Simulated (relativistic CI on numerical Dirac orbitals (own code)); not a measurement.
# Energy levels of At XXV

These numbers are calculated, not measured: Dirac-Coulomb-Breit CI, orbitals from a KLI potential per configuration, a model potential for QED, unscaled Slater integrals (own radial code, finite nucleus).

CI space (outside the closed core [Kr]): 4d10 4f14 5s, 4d10 4f14 5p, 4d10 4f13 5s2, 4d10 4f14 5d, 4d10 4f13 5s 5p, 4d10 4f14 5f, 4d10 4f14 5g, 4d10 4f13 5s 5d, 4d10 4f14 6s, 4d10 4f14 6p, 4d10 4f13 5s 5f, 4d9 4f14 5s2, 4d10 4f13 5s 6s, 4d10 4f14 6d, 4d10 4f13 5s 6p, 4d10 4f14 6f, 4d9 4f14 5s 5p, 4d10 4f13 5s 5g, 4d10 4f14 7s, 4d10 4f13 5s 6d. Double excitations out of closed p, d and f shells are left out; levels of such configurations are missing from the list, as are those of other unlisted configurations, and high levels can miss mixing partners.

The lowest level is 4d10 4f14 5s 2S_1/2, with 100 % of that term; Hund's rules for 4d10 4f14 5s give 2S with J = 1/2, in agreement.

```
No.    Configuration  Term     J  E (cm⁻¹)    %    Next component (%)  Landé g            jj configuration (%)
  1     4d10 4f14 5s    2S   1/2         0  100                          2.000                        5s (100)
  2     4d10 4f14 5p   2P°   1/2    433560  100                          0.663                     5p1/2 (100)
  3    4d10 4f13 5s2   2F°   7/2    560814  100                          1.139                   4f7/2^7 (100)
  4    4d10 4f13 5s2   2F°   5/2    613844  100                          0.853           4f5/2^5 4f7/2^8 (100)
  5     4d10 4f14 5p   2P°   3/2    769011  100                          1.332                     5p3/2 (100)
  6  4d10 4f13 5s 5p    4D   7/2    936213   36                 25 4F    1.201          4f7/2^7 5s 5p1/2 (100)
  7  4d10 4f13 5s 5p    2G   7/2    968021   34                 30 4D    1.110           4f7/2^7 5s 5p1/2 (96)
  8  4d10 4f13 5s 5p    4G   9/2    970461   39                 34 2G    1.191           4f7/2^7 5s 5p1/2 (98)
  9  4d10 4f13 5s 5p    2D   5/2    972637   27                 26 4F    1.080           4f7/2^7 5s 5p1/2 (93)
 10  4d10 4f13 5s 5p    4G   5/2    991617   55                 22 2F    0.764   4f5/2^5 4f7/2^8 5s 5p1/2 (95)
 11  4d10 4f13 5s 5p    2D   5/2   1025138   35                 21 4G    1.015   4f5/2^5 4f7/2^8 5s 5p1/2 (96)
 12  4d10 4f13 5s 5p    2G   7/2   1025602   41                 32 4G    0.991   4f5/2^5 4f7/2^8 5s 5p1/2 (97)
 13  4d10 4f13 5s 5p    4F   3/2   1029637   49                 35 2D    0.661   4f5/2^5 4f7/2^8 5s 5p1/2 (98)
 14  4d10 4f13 5s 5p    4G  11/2   1271667  100                          1.270          4f7/2^7 5s 5p3/2 (100)
 15  4d10 4f13 5s 5p    2D   3/2   1281889   66                 34 4D    0.927           4f7/2^7 5s 5p3/2 (96)
 16  4d10 4f13 5s 5p    4D   5/2   1285508   41                 29 2F    1.154           4f7/2^7 5s 5p3/2 (97)
 17  4d10 4f13 5s 5p    4F   7/2   1291127   34                 32 2F    1.222           4f7/2^7 5s 5p3/2 (99)
 18  4d10 4f13 5s 5p    4F   9/2   1291749   60                 23 2G    1.252          4f7/2^7 5s 5p3/2 (100)
 19  4d10 4f13 5s 5p    4D   1/2   1315908  100                         -0.009  4f5/2^5 4f7/2^8 5s 5p3/2 (100)
 20  4d10 4f13 5s 5p    4D   3/2   1329772   49                 30 4F    0.870   4f5/2^5 4f7/2^8 5s 5p3/2 (96)
 21  4d10 4f13 5s 5p    2G   9/2   1334038   59                 40 4G    1.135   4f5/2^5 4f7/2^8 5s 5p3/2 (98)
 22  4d10 4f13 5s 5p    4F   5/2   1342010   37                 25 2F    1.029   4f5/2^5 4f7/2^8 5s 5p3/2 (92)
 23  4d10 4f13 5s 5p    4F   7/2   1345421   31                 31 2F    1.104   4f5/2^5 4f7/2^8 5s 5p3/2 (99)
 24  4d10 4f13 5s 5p    2D   5/2   1359470   76                 16 4F    1.145           4f7/2^7 5s 5p3/2 (93)
 25  4d10 4f13 5s 5p    2G   9/2   1364475   84                 12 4F    1.137           4f7/2^7 5s 5p3/2 (96)
 26  4d10 4f13 5s 5p    2F   7/2   1380619   74                 17 2G    1.114           4f7/2^7 5s 5p3/2 (96)
 27  4d10 4f13 5s 5p    2D   3/2   1406960   75                 19 4F    0.724   4f5/2^5 4f7/2^8 5s 5p3/2 (95)
 28  4d10 4f13 5s 5p    2G   7/2   1418716   72                 17 2F    0.948   4f5/2^5 4f7/2^8 5s 5p3/2 (97)
 29  4d10 4f13 5s 5p    2F   5/2   1433526   80                  9 4G    0.871   4f5/2^5 4f7/2^8 5s 5p3/2 (96)
 30     4d10 4f14 5d    2D   3/2   1457154   96  3 4d10 4f13 5s 5p 2D    0.796                      5d3/2 (96)
 31     4d10 4f14 5d    2D   5/2   1517596  100                          1.199                     5d5/2 (100)
 32  4d10 4f13 5s 5d   4P°   5/2   1982340   74                20 4D°    1.524           4f7/2^7 5s 5d3/2 (94)
 33  4d10 4f13 5s 5d   2H°   9/2   2000818   47                41 4H°    0.963           4f7/2^7 5s 5d3/2 (98)
 34  4d10 4f13 5s 5d   2P°   3/2   2003313   32                28 4P°    1.307           4f7/2^7 5s 5d3/2 (90)
 35  4d10 4f13 5s 5d   4F°   7/2   2006801   40                35 4D°    1.239           4f7/2^7 5s 5d3/2 (98)
 36  4d10 4f13 5s 5d   4H°  11/2   2008222   56                34 2H°    1.130           4f7/2^7 5s 5d3/2 (92)
 37  4d10 4f13 5s 5d   4F°   5/2   2018278   35                25 2F°    1.046           4f7/2^7 5s 5d3/2 (90)
 38  4d10 4f13 5s 5d   4F°   9/2   2021090   38                32 4G°    1.185           4f7/2^7 5s 5d3/2 (91)
 39  4d10 4f13 5s 5d   2G°   7/2   2023734   33                21 4G°    0.997           4f7/2^7 5s 5d3/2 (86)
 40  4d10 4f13 5s 5d   4H°   7/2   2049107   77                17 2G°    0.736   4f5/2^5 4f7/2^8 5s 5d3/2 (92)
 41  4d10 4f13 5s 5d   4P°   3/2   2051140   43                36 2D°    1.305   4f5/2^5 4f7/2^8 5s 5d3/2 (55)
 42  4d10 4f13 5s 5d   4D°   1/2   2053305   43                41 4P°    1.191   4f5/2^5 4f7/2^8 5s 5d3/2 (48)
 43  4d10 4f13 5s 5d   4H°  13/2   2053768  100                          1.228          4f7/2^7 5s 5d5/2 (100)
 44  4d10 4f13 5s 5d   4F°   3/2   2059678   67                11 4D°    0.688   4f5/2^5 4f7/2^8 5s 5d3/2 (77)
 45  4d10 4f13 5s 5d   2H°   9/2   2063524   43                40 4H°    0.994   4f5/2^5 4f7/2^8 5s 5d3/2 (79)
```

Energies count from the lowest computed level; ° marks odd parity. Filled j subshells are mostly left out of the jj labels.

The mean weight of the leading LS term, summed over parents, in these 45 levels is 62 %, and that of the leading jj configuration (from the same eigenvectors) 93 %, so jj coupling describes them better and the LS labels are nominal.

At this charge transitions that keep the count of f electrons are usually good to a few per cent. Levels that differ in their count of f electrons can be misplaced by several ten thousand cm⁻¹, since the correlation energy of f electrons is missing or only estimated; rates across such gaps can be off by orders of magnitude.

LS names give the leading component of a level, which can be under half, so a name can repeat, a term be missing and a line seem to break the LS rules.

The run behind this took 2.7 s (wall time) on one thread of Intel Xeon Platinum 8375C (Ice Lake). The host was shared, so the time is rough.
